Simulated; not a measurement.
Consider the formal exchange of groups at a B–Cl bond: `NB(Cl)CF` + `C=C` → `C=CB(N)CF` + HCl.

Computed with an electronic-structure code on PBE0-D4/def2-TZVP structures; ΔE is electronic, products minus reactants. CCSD(T)/CBS adds triple-zeta CCSD(T) − MP2 to the extrapolated MP2 energy (def2 sets, frozen cores). This one scheme is used for every species. DFT in def2-TZVPP. B3LYP here is the variant with VWN-RPA as its local correlation; programs differ in this. Each species was taken in one conformer, which may not be the lowest.

```json
{"level": "PBE-D4", "ΔE (kJ/mol)": "71.7", "difference from CCSD(T)/CBS": "-0.1"}
{"level": "PBE0-D4", "ΔE (kJ/mol)": "72.9", "difference from CCSD(T)/CBS": "1.1"}
{"level": "B3LYP-D4", "ΔE (kJ/mol)": "72.5", "difference from CCSD(T)/CBS": "0.7"}
{"level": "ωB97X-V", "ΔE (kJ/mol)": "74.4", "difference from CCSD(T)/CBS": "2.6"}
{"level": "ωB97M-V", "ΔE (kJ/mol)": "74.3", "difference from CCSD(T)/CBS": "2.5"}
{"level": "PBE", "ΔE (kJ/mol)": "74.1", "difference from CCSD(T)/CBS": "2.3"}
{"level": "r2SCAN", "ΔE (kJ/mol)": "76.3", "difference from CCSD(T)/CBS": "4.5"}
{"level": "B3LYP", "ΔE (kJ/mol)": "75.9", "difference from CCSD(T)/CBS": "4.1"}
{"level": "CCSD(T)/def2-TZVPP", "ΔE (kJ/mol)": "71.0", "difference from CCSD(T)/CBS": "-0.8"}
{"level": "MP2/def2-QZVPP", "ΔE (kJ/mol)": "74.2", "difference from CCSD(T)/CBS": "2.4"}
{"level": "CCSD(T)/CBS", "ΔE (kJ/mol)": "71.8", "difference from CCSD(T)/CBS": "0"}
```

Largest T1 diagnostic among the species: 0.012.

In def2-TZVPP, CCSD(T) changes the Hartree–Fock value by −10.6 kJ/mol (the triples alone add −0.7 kJ/mol) and MP2 changes it by −7.8 kJ/mol. The D4 term adds −3.3 kJ/mol with B3LYP and −2.2 kJ/mol with PBE0; it sums over pairs of atoms, weighted by their polarisabilities, and B3LYP, whose exchange is more repulsive, gets the larger term.

CCSD(T)/CBS has its own doubt, a few kJ/mol and more with outer-core shells, so smaller differences from it don't rank the levels.

Wall-clock times of runs on species here (2 to 13 atoms): B97M-V/def2-TZVPP single point (3 runs), 0.7 to 14 s each on 2 threads; B3LYP-D4/def2-TZVPP single point (4 runs), 0.25 to 6.5 s each on 2 to 4 threads; PBE0-D4/def2-TZVP vibrational analysis (3 runs), 1.5 s to 2.9 min each on 2 threads; CCSD(T)/def2-TZVPP single point (4 runs), 0.25 s to 5.8 min each on 2 to 4 threads. They ran on AMD EPYC 7R13 or Arm Neoverse V1 (where recorded). Some hosts were shared, so the times are rough. The program was a development build.
